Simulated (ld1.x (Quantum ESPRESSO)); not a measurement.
# Po (Z = 84) TM: all-electron and pseudo phase curves

* Element: Po (Z = 84)
* Generator: ld1.x (Quantum ESPRESSO) 7.5
* Type: norm-conserving Troullier–Martins (Kleinman–Bylander form)
* Functional: PBEsol
* Relativity: fully relativistic
* Frozen core: [Xe] 4f14
* Valence charge: 16
* Reference configuration: 5d10 6s2 6p4
* Partial waves: 6p (bound): rc 2.25 bohr; 5d (bound): rc 1.50 bohr; 6s (bound): rc 1.60 bohr
* Local potential: the s channel
* Core correction: Bessel-smoothed model core, default radius (core density twice the valence density)

Open shells are filled in proportion to 2j + 1 (rel_dist='average').

The phase is arctan(r·u′/u) with u = r·R(r), unwrapped; energies in Ry, scanned from -4 to 5 Ry. A pole is an energy at which the radial function vanishes at the test radius. The pseudo phase is shifted by a multiple of π to meet the all-electron one at the reference energy, and phase errors are pseudo minus all-electron; the curves can meet again beyond the range given. Levels narrower than the energy grid can be missing from the lists of poles.

Task: For each channel, where are the poles, and over which energies does the pseudopotential scatter like the atom?

Result:

```csv
channel,radius (bohr),reference energy (Ry),"poles, all-electron","poles, pseudo",unbroken range about the reference energy with phases within 0.05 rad,phase error 1 Ry above the reference energy (rad)
s,2.46,-1.24,0.13,0.09,below 2.0,-0.004
p1/2,2.46,-0.55,1.50,1.45,below 4.0,-0.003
p3/2,2.46,-0.37,2.36,2.17,below 3.7,-0.008
d3/2,2.46,-2.58,-2.46,-2.46,below 0.4,+0.004
d5/2,2.46,-2.32,-2.19,-2.19,below 0.6,+0.004
```

Phases in the p3/2 channel:

```
E (Ry)  all-electron  pseudo
 -4.00         1.335   1.331
 -3.76         1.325   1.321
 -3.52         1.313   1.309
 -3.28         1.299   1.296
 -3.04         1.284   1.280
 -2.80         1.266   1.262
 -2.56         1.244   1.240
 -2.32         1.217   1.214
 -2.08         1.184   1.180
 -1.84         1.142   1.138
 -1.60         1.086   1.082
 -1.36         1.008   1.004
 -1.12         0.893   0.889
 -0.88         0.714   0.711
 -0.64         0.423   0.421
 -0.40        -0.019  -0.019
 -0.16        -0.506  -0.507
  0.08        -0.866  -0.870
  0.32        -1.089  -1.095
  0.56        -1.230  -1.237
  0.80        -1.323  -1.331
  1.04        -1.389  -1.399
  1.28        -1.439  -1.450
  1.52        -1.478  -1.491
  1.76        -1.510  -1.524
  2.00        -1.537  -1.553
  2.24        -1.560  -1.579
  2.48        -1.581  -1.602
  2.72        -1.599  -1.625
  2.96        -1.617  -1.647
  3.20        -1.634  -1.669
  3.44        -1.651  -1.692
  3.68        -1.668  -1.718
  3.92        -1.685  -1.748
  4.16        -1.703  -1.783
  4.40        -1.722  -1.826
  4.64        -1.744  -1.883
  4.88        -1.768  -1.963
```

Cost: the calculation behind this needed 1.8 s of wall time on one thread (processor not recorded).
